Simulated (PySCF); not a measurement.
Compound: mer-W(N2)3(CO)3, C₃N₆O₃W (singlet state).
Geometry (PBE0-D3(BJ)/def2-SVP, Å), atoms numbered from 1 in this order:
```xyz
13
C3N6O3W angstrom
W     -0.0104   -0.0044    0.0015
N      0.0106   -0.0152    2.0754
N      0.0298   -0.0206    3.1875
N      0.0438    0.0066   -2.0715
N      0.0796    0.0129   -3.1832
N      2.1263   -0.0004    0.0196
N      3.2354    0.0025    0.0296
C     -2.0218   -0.0070   -0.0169
O     -3.1703   -0.0084   -0.0285
C     -0.0497    2.0606    0.0122
O     -0.1039    3.2035    0.0183
C     -0.0441   -2.0696   -0.0082
O     -0.0949   -3.2126   -0.0135
```

Theory: PySCF 2.14.0, PBE0-D3(BJ)/def2-SVP geometry optimisation, gas phase, def2 core potentials past Kr.

Take the most abundant isotopes and a rigid rotor. 

(1) What are A, B and C (cm⁻¹)?

(2) What kind of rotor is it?

(3) What does the inertial defect say?

(4) Give the other two planar moments, Paa and Pbb, and the rms extents of the mass along the axes.

(5) List the rotational levels J(Ka,Kc) to J = 4 (MHz).

(6) Which types of transition are allowed, and where do some lines up to J = 3 fall?

(7) Estimate the classical rotational partition function at 10 K, 50 K and 298.15 K.

## Answers

(1) Ia = 824.79, Ib = 836.18, Ic = 851.79 u·Å²; 505379 MHz·u·Å²/I gives 612.7, 604.4 and 593.3 MHz, that is A = 0.02044, B = 0.02016, C = 0.01979 cm⁻¹.

(2) An asymmetric top; Ray's κ = 0.141.

(3) Not planar: Δ = Ic − Ia − Ib = -809.18 u·Å². For a rigid frame Δ = −2 Σ m c², so Σ m c² = 404.59 u·Å² lies off the ab plane. The atom farthest from that plane is 3.19 Å away.

(4) Paa = Σ m a² = (Ib + Ic − Ia)/2 = 431.59 and Pbb = Σ m b² = (Ia + Ic − Ib)/2 = 420.20 u·Å². With the mass M = 351.95 u, the rms extents √(P/M) along a, b and c are 1.11, 1.09, 1.07 Å.

(5) Above 0(0,0):
J = 1: 1(0,1) 1198, 1(1,1) 1206, 1(1,0) 1217
J = 2: 2(0,2) 3587, 2(1,2) 3590, 2(1,1) 3624, 2(2,1) 3649, 2(2,0) 3655
J = 3: 3(0,3) 7163, 3(1,3) 7164, 3(1,2) 7228, 3(2,2) 7242, 3(2,1) 7265, 3(3,1) 7314, 3(3,0) 7317
J = 4: 4(0,4) 11924, 4(1,4) 11925, 4(1,3) 12022, 4(2,3) 12028, 4(2,2) 12079, 4(3,2) 12113, 4(3,1) 12126, 4(4,1) 12204, 4(4,0) 12205
The levels of one J sum to (2J + 1)J(J + 1)(A + B + C)/3.

(6) The dipole components are |μa| = 0.02 D, |μb| = 1.41 D, |μc| = 0.04 D. The squared components, which scale the intensities, stand as 0.00 : 1.00 : 0.00 (a : b : c). Some of the stronger lines:

| type | branch | J(Ka,Kc) | MHz | lower level (cm⁻¹) |
| --- | --- | --- | --- | --- |
| b | R | 1(1,1) ← 0(0,0) | 1206 | 0.000 |
| b | R | 2(0,2) ← 1(1,1) | 2381 | 0.040 |
| b | R | 2(1,2) ← 1(0,1) | 2393 | 0.040 |
| b | R | 2(2,1) ← 1(1,0) | 2432 | 0.041 |
| b | R | 2(2,0) ← 1(1,1) | 2449 | 0.040 |
| b | R | 3(1,3) ← 2(0,2) | 3577 | 0.120 |
| b | R | 3(1,2) ← 2(2,1) | 3579 | 0.122 |
| b | R | 3(2,2) ← 2(1,1) | 3618 | 0.121 |
| b | R | 3(3,1) ← 2(2,0) | 3660 | 0.122 |
| b | R | 3(3,0) ← 2(2,1) | 3668 | 0.122 |
| b | R | 3(2,1) ← 2(1,2) | 3675 | 0.120 |

(7) Point group C2v, symmetry number σ = 2; q = (√π/σ)·√((kT/h)³/(ABC)), k/h = 20836.6 MHz/K: 5690 at 10 K, 63600 at 50 K, 926000 at 298.15 K.

Whether it is a minimum is left open (no frequencies). These are rigid-rotor constants of the computed structure; measured ground-state constants (B0) also hold zero-point vibration. Quadrupole hyperfine structure (14N) is left out.

Timing: the PBE0-D3(BJ)/def2-SVP geometry optimisation behind this (13 atoms in its input) needed 4.1 min of wall time on one thread of Intel Xeon Platinum 8488C, with a peak memory of 1 GiB. The host was shared with other jobs, which can slow a run.
